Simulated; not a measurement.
Geometry optimisation of `F[C]1=C[BH][AlH]1`.

```yaml
crystal:
  periodic: [false, false, false]
  atoms:
    - {symbol: F, position_ang: [-0.451284, -0.955309, 2.139075]}
    - {symbol: C, position_ang: [-0.300762, -0.476219, 0.903941]}
    - {symbol: C, position_ang: [0.800063, 0.296105, 0.545449]}
    - {symbol: B, position_ang: [0.665474, 0.659427, -0.946444]}
    - {symbol: Al, position_ang: [-1.147722, -0.412853, -0.908315]}
    - {symbol: H, position_ang: [1.599490, 0.555956, 1.270626]}
    - {symbol: H, position_ang: [1.450696, 1.308937, -1.603853]}
    - {symbol: H, position_ang: [-2.523754, -1.033244, -1.456380]}
basis:
  gaussian: {orbitals: def2-TZVP}
hamiltonian: {xc: pbe0, dispersion: d4}
relax: {f_tol: 0.005, max_steps: 150}
```

```sh
$ dft run in.yaml --threads 2 --pin off --events-out ev --progress --plain --max-ram 4352MiB
```

Output, abridged:

```
Functional definition: PBE0
  name "PBE0"
  cite "Adamo & Barone, J. Chem. Phys. 110, 6158 (1999) doi:10.1063/1.478522"
  cite "Perdew, Burke & Ernzerhof, Phys. Rev. Lett. 77, 3865 (1996) doi:10.1103/PhysRevLett.77.3865"
  parent pbe
  parameter a = 0.25
  parameter kappa = 0.804
  parameter beta = 0.06672455060314922
  exchange = (1 - a)*pbe_x(kappa = kappa, mu = beta*pi^2/3) + a*exact_x
  correlation = pbe_c(beta = beta)
mean field -12103.82742629 eV, -444.8074536474 hartree, gradient 1.5e-5 eV, S^2 0.000000; 0 other end points of the search recorded, 0 dependent functions left out
the calculation of the forces begins
relax step   1: F+E_penalty+E_count = -12103.96286614 eV  Δ(F+E_penalty+E_count) = +0.000e0 eV  max|allowed force component| = 5.377e-1 eV/Å  Δτ_max = 0.0000 Å  (30 SCF iters, accepted)
these checks for a lower state are left out or cut short: starts, cluster_reference, orbital_swaps, neighbouring_geometries, increment
mean field -12103.85744242 eV, -444.8085567199 hartree, gradient 1.2e-5 eV, S^2 0.000000; 0 other end points of the search recorded, 0 dependent functions left out
the calculation of the forces begins
relax step   2: F+E_penalty+E_count = -12103.99328788 eV  Δ(F+E_penalty+E_count) = -3.042e-2 eV  max|allowed force component| = 1.530e-1 eV/Å  Δτ_max = 0.0256 Å  (34 SCF iters, accepted)
these checks for a lower state are left out or cut short: starts, cluster_reference, orbital_swaps, neighbouring_geometries, increment
mean field -12103.86020169 eV, -444.8086581211 hartree, gradient 1.1e-5 eV, S^2 0.000000; 0 other end points of the search recorded, 0 dependent functions left out
the calculation of the forces begins
relax step   3: F+E_penalty+E_count = -12103.99613146 eV  Δ(F+E_penalty+E_count) = -2.844e-3 eV  max|allowed force component| = 1.548e-2 eV/Å  Δτ_max = 0.0104 Å  (35 SCF iters, accepted)
these checks for a lower state are left out or cut short: starts, cluster_reference, orbital_swaps, neighbouring_geometries, increment
mean field -12103.86020379 eV, -444.8086581983 hartree, gradient 1.1e-5 eV, S^2 0.000000; 0 other end points of the search recorded, 0 dependent functions left out
the calculation of the forces begins
relax step   4: F+E_penalty+E_count = -12103.99612929 eV  Δ(F+E_penalty+E_count) = +2.171e-6 eV  max|allowed force component| = 1.816e-2 eV/Å  Δτ_max = 0.0027 Å  (35 SCF iters, rejected (line search))
these checks for a lower state are left out or cut short: starts, cluster_reference, orbital_swaps, neighbouring_geometries, increment
mean field -12103.86023665 eV, -444.8086594059 hartree, gradient 1.1e-5 eV, S^2 0.000000; 0 other end points of the search recorded, 0 dependent functions left out
the calculation of the forces begins
relax step   5: F+E_penalty+E_count = -12103.99616115 eV  Δ(F+E_penalty+E_count) = -2.969e-5 eV  max|allowed force component| = 5.262e-3 eV/Å  Δτ_max = 0.0013 Å  (35 SCF iters, accepted)
these checks for a lower state are left out or cut short: starts, cluster_reference, orbital_swaps, neighbouring_geometries, increment
mean field -12103.86025100 eV, -444.8086599331 hartree, gradient 1.1e-5 eV, S^2 0.000000; 0 other end points of the search recorded, 0 dependent functions left out
the calculation of the forces begins
relax step   6: F+E_penalty+E_count = -12103.99617392 eV  Δ(F+E_penalty+E_count) = -1.276e-5 eV  max|allowed force component| = 2.114e-3 eV/Å  Δτ_max = 0.0056 Å  (34 SCF iters, accepted)
these checks for a lower state are left out or cut short: starts, cluster_reference, orbital_swaps, neighbouring_geometries, increment
mean field -12103.86025654 eV, -444.8086601368 hartree, gradient 1.1e-5 eV, S^2 0.000000; 0 other end points of the search recorded, 0 dependent functions left out
the calculation of the forces begins
relax step   7: F+E_penalty+E_count = -12103.99617936 eV  Δ(F+E_penalty+E_count) = -5.446e-6 eV  max|allowed force component| = 2.360e-3 eV/Å  Δτ_max = 0.0065 Å  (34 SCF iters, accepted)
mean field -12103.86025654 eV, -444.8086601368 hartree, gradient 1.1e-5 eV, S^2 0.000000; 1 other end points of the search recorded, 0 dependent functions left out
the calculation of the forces begins
Total energy: -12103.99621171 eV, -444.8136563971 hartree
Atom 0 at    -0.445659    -0.930998     2.124362 Å, force     0.001625     0.000939     0.001388 eV/Å
Atom 1 at    -0.296838    -0.464336     0.892319 Å, force    -0.002178    -0.001159    -0.002360 eV/Å
Atom 2 at     0.794688     0.285536     0.539653 Å, force     0.000166     0.001653    -0.000267 eV/Å
Atom 3 at     0.657388     0.656638    -0.940189 Å, force     0.002275    -0.001004     0.001896 eV/Å
Atom 4 at    -1.139728    -0.409804    -0.893938 Å, force    -0.000606     0.000042    -0.000699 eV/Å
Atom 5 at     1.585506     0.532626     1.251265 Å, force    -0.000241    -0.000970     0.000214 eV/Å
Atom 6 at     1.429160     1.302137    -1.578744 Å, force    -0.001140     0.000465    -0.000338 eV/Å
Atom 7 at    -2.492317    -1.028999    -1.450629 Å, force     0.000099     0.000034     0.000166 eV/Å
Dipole moment:    -0.033540     0.002155    -0.070106 e Å
```

Hardware: 2 threads of an Arm Neoverse V1 on a shared host. Wall time 34 s, peak host memory 0.4 GiB.
